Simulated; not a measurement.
Species: CHO₂S (charge 0, multiplicity 2), formula CHO₂S.

**Question.** How many basis functions does the program with frozen-core CCSD(T)/cc-pVTZ // B3LYP-D3(BJ)/def2-TZVP use, how many core orbitals are frozen, and how many electrons are correlated?

**Answer.** 138 basis functions and 8 frozen orbitals, which leaves 23 correlated electrons. Core time is of the order of minutes.
